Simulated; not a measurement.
Question: The mean radii <r> (bohr) of the occupied orbitals of an atom or ion are listed with their occupations. Method: Dirac Kohn-Sham, Slater X-alpha with alpha = 0.659, spin-unpolarised, spherical densities, point nucleus; computed with a radial shooting solver on a logarithmic mesh with Libxc functionals.

orbital  occ.      <r>
1s1/2       2  0.01120
2s1/2       2  0.04612
2p1/2       2  0.03661
2p3/2       4  0.04865
3s1/2       2   0.1212
3p1/2       2   0.1130
3p3/2       4   0.1345
3d3/2       4   0.1151
3d5/2       6   0.1212
4s1/2       2   0.2609
4p1/2       2   0.2575
4p3/2       4   0.2980
4d3/2       4   0.2906
4d5/2       6   0.3018
4f5/2       6   0.2827
4f7/2       8   0.2881
5s1/2       2   0.5242
5p1/2       2   0.5379
5p3/2       4   0.6209
5d3/2       4   0.6697
5d5/2       6   0.6967
6s1/2       2    1.110
6p1/2       2    1.203
6p3/2       4    1.413
5f5/2       6   0.8790
5f7/2       6   0.9000

Name the element and its charge. Open shells, if any, fill j = l - 1/2 first.

Answer: Z = 104, rutherfordium, charge +6: Rf6+ in [Rn] 5f12. The 1s radius gives Z: for a bare nucleus <r> = (2 gamma + 1)/(2Z) with gamma = sqrt(1 - (Z/c)^2), 0.01107 bohr for Z = 104, and screening makes it slightly larger (0.01120 here). The occupations add up to 98, and the charge is Z minus that.

Timing: the run behind this took 0.2 s of wall time on one thread (processor not recorded).
